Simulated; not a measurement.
Correlation energies from several functionals, in hartree. Species: Re2+ [Xe] 4f14 5d5; Bi [Hg] 6p3. Calculated with a radial shooting solver on a logarithmic mesh with Libxc functionals: non-relativistic Kohn-Sham, exchange-only PBE, spin-polarised, spherical densities, point nucleus. Every spin shell is full or empty, so the densities are truly spherical. Functionals are evaluated on that one density, not self-consistently.

functional     Re2+       Bi
PW92        -7.5855  -8.6246
VWN5        -7.6178  -8.6599
Chachiyo    -7.4977  -8.5303
LYP         -3.9363  -4.4745
P86         -4.9761  -5.7189
PW91        -4.7609  -5.4571
AM05        -7.1440  -8.1333
OP (B88)    -3.8523  -4.3832
SCAN        -4.4734  -5.1200
r2SCAN      -4.4875  -5.1377
Tao-Mo      -4.3281  -4.9729

Run times: of two timed runs behind this, the shorter took 0.4 s of wall time and the longer 0.45 s, on one thread (processor not recorded).
